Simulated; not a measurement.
Reactions of CH8GeSSi, SMILES `CS[SiH2][GeH3]`.

Calculated with an electronic-structure code (gas phase, PBE0-D4/def2-TZVP geometries, no zero-point term in ΔE). CCSD(T)/CBS adds triple-zeta CCSD(T) − MP2 to the extrapolated MP2 energy (def2 sets, frozen cores). This one scheme is used for every species. Functionals use def2-TZVPP. Elements past krypton have def2 core potentials. For Br, Ge, In outer-core shells are correlated without core-valence functions, which leaves a few kJ/mol of doubt a bond. Scalar relativity is left out up to krypton. One conformer a species, not always the lowest.

```csv
reaction,CCSD(T)/CBS(def2) (eV)
`CS[SiH2][GeH3]` + H–F → `F[SiH2][GeH3]` + CH₃SH,-0.61
`CS[SiH2][GeH3]` + `[OH][InH][Br]` → `C[O][InH][Br]` + `S[SiH2][GeH3]`,0.45
`CS[SiH2][GeH3]` + `[NH2][GeH3]` → `[GeH3][NH][GeH3]` + `CS[SiH3]`,0.12
`CS[SiH2][GeH3]` + CH₃OH → `CO[SiH2][GeH3]` + CH₃SH,?
```

(1) Fill in the missing values. (Estimate.)

Largest T1 diagnostic: 0.014, for `C[O][InH][Br]`.

## Answers

(1) Computed: `CS[SiH2][GeH3]` + CH₃OH → `CO[SiH2][GeH3]` + CH₃SH: -0.24 eV.

Wall-clock times of runs on species here (2 to 12 atoms): PBE0-D4/def2-TZVPP single point (12 runs), 0.15 to 8.5 s each; PBE0-D4/def2-TZVP vibrational analysis (12 runs), 1.2 s to 4.4 min each. They ran on 2 to 4 threads of various Arm Neoverse and Intel Xeon processors (where recorded). Some hosts were shared, and the program was a development build.
